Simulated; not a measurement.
One geometry of `BB(C)Cl`, several functionals.

```yaml
crystal:
  periodic: [false, false, false]
  atoms:
    - {symbol: B, position_ang: [-0.424069, 1.428270, -0.655028]}
    - {symbol: B, position_ang: [-0.072571, -0.170918, -0.394881]}
    - {symbol: C, position_ang: [0.360960, -0.925340, 0.894090]}
    - {symbol: Cl, position_ang: [-0.189349, -1.085695, -1.915395]}
    - {symbol: H, position_ang: [-1.549652, 1.836451, -0.598853]}
    - {symbol: H, position_ang: [0.420706, 2.220569, -0.962945]}
    - {symbol: H, position_ang: [-0.000589, -1.956025, 0.921330]}
    - {symbol: H, position_ang: [1.458560, -0.980338, 0.876987]}
    - {symbol: H, position_ang: [0.084403, -0.413275, 1.817795]}
basis:
  gaussian: {orbitals: def2-TZVPP}
hamiltonian: {xc: {name: CAM-B3LYP}, dispersion: d4}
output: {orbitals: {seedname: orbitals}}
```

```sh
$ dft run in.yaml --threads 2 --pin off --events-out ev --progress --plain --max-ram 4352MiB
```

Shortened log:

```
Functional definition: CAM-B3LYP
1126 factors; their error is unknown
290 factors; integrals over basis functions are off by at most 1.5e-5 eV
mean field evaluation 1: about -14989.6787 eV, gradient 4.3e1 eV
mean field evaluation 2: about -14990.7744 eV, gradient 3.6e1 eV
mean field evaluation 4: about -14993.9152 eV, gradient 1.4e0 eV
mean field evaluation 8: about -14993.9271 eV, gradient 4.4e-1 eV
mean field evaluation 16: about -14993.9274 eV, gradient 2.4e-5 eV
mean field -14993.92741459 eV, -551.0166692371 hartree, gradient 2.4e-5 eV, S^2 0.000000; 0 other end points of the search recorded, 0 dependent functions left out
reference -14993.92755072 eV, -551.0166742400 hartree; 19, 19 occupied and 186, 186 virtual orbitals, 1126 factors
Total energy: -14994.06339248 eV, -551.0216663326 hartree
```

Hardware: 2 threads of an Arm Neoverse V1 on a shared host. Wall time 3.7 s, peak host memory 0.43 GiB.

Changing it to `hamiltonian: {xc: pbe, dispersion: d4}` and forces (abridged; 2.9 s):

```
Functional definition: PBE
mean field evaluation 16: about -14985.9595 eV, gradient 6.3e-4 eV
mean field -14985.95950196 eV, -550.7238538489 hartree, gradient 3.4e-5 eV, S^2 0.000000
Total energy: -14986.11862329 eV, -550.7297014500 hartree
Atom 0 force     0.044412    -0.225078     0.015478 eV/Å
Atom 1 force    -0.025875     0.216648     0.084991 eV/Å
Atom 2 force    -0.054135     0.056479    -0.066120 eV/Å
Atom 3 force    -0.025238    -0.083745    -0.205058 eV/Å
Atom 4 force    -0.123801     0.064111    -0.000158 eV/Å
Atom 5 force     0.084357     0.105353    -0.038366 eV/Å
Atom 6 force    -0.062849    -0.210742     0.011729 eV/Å
Atom 7 force     0.205985    -0.017129     0.011506 eV/Å
Atom 8 force    -0.042857     0.094103     0.185999 eV/Å
Dipole moment:     0.073889    -0.005907     0.266673 e Å
```

Changing it to `hamiltonian: {xc: {name: r2SCANh}, dispersion: d4}` (abridged; 6 s):

```
Functional definition: r2SCANh
mean field evaluation 16: about -14992.5811 eV, gradient 4.7e-5 eV
mean field -14992.58107092 eV, -550.9671920197 hartree, gradient 4.7e-5 eV, S^2 0.000000
Total energy: -14992.62209587 eV, -550.9686996591 hartree
```

Changing it to `hamiltonian: {xc: {name: wB97M-V}}` and forces (abridged; 13 s):

```
Functional definition: wB97M-V
mean field evaluation 16: about -14993.0211 eV, gradient 5.6e-5 eV
mean field -14993.02111049 eV, -550.9833631757 hartree, gradient 5.6e-5 eV, S^2 0.000000
Total energy: -14993.02116290 eV, -550.9833651018 hartree
Atom 0 force    -0.043231     0.199287    -0.011408 eV/Å
Atom 1 force    -0.003849     0.058477     0.024002 eV/Å
Atom 2 force     0.035071    -0.049457     0.096382 eV/Å
Atom 3 force     0.001305    -0.063045    -0.059243 eV/Å
Atom 4 force     0.154844    -0.067080    -0.008829 eV/Å
Atom 5 force    -0.111533    -0.119815     0.040664 eV/Å
Atom 6 force     0.023358     0.079011    -0.008111 eV/Å
Atom 7 force    -0.077437     0.005399    -0.005598 eV/Å
Atom 8 force     0.021471    -0.042777    -0.067859 eV/Å
Dipole moment:     0.069973     0.023209     0.288747 e Å
```

Changing it to `hamiltonian: {xc: {name: revPBE}, dispersion: d4}` (abridged; 2.6 s):

```
Functional definition: revPBE
mean field evaluation 16: about -14992.1363 eV, gradient 4.7e-4 eV
mean field -14992.13627880 eV, -550.9508462109 hartree, gradient 2.4e-5 eV, S^2 0.000000
Total energy: -14992.63002850 eV, -550.9689911776 hartree
```

Changing it to `hamiltonian: {xc: {name: BLYP}, dispersion: d4}` (abridged; 2.8 s):

```
Functional definition: BLYP
mean field evaluation 16: about -14993.6035 eV, gradient 4.3e-4 eV
mean field -14993.60348543 eV, -551.0047650601 hartree, gradient 3.2e-5 eV, S^2 0.000000
Total energy: -14993.95662082 eV, -551.0177425462 hartree
```
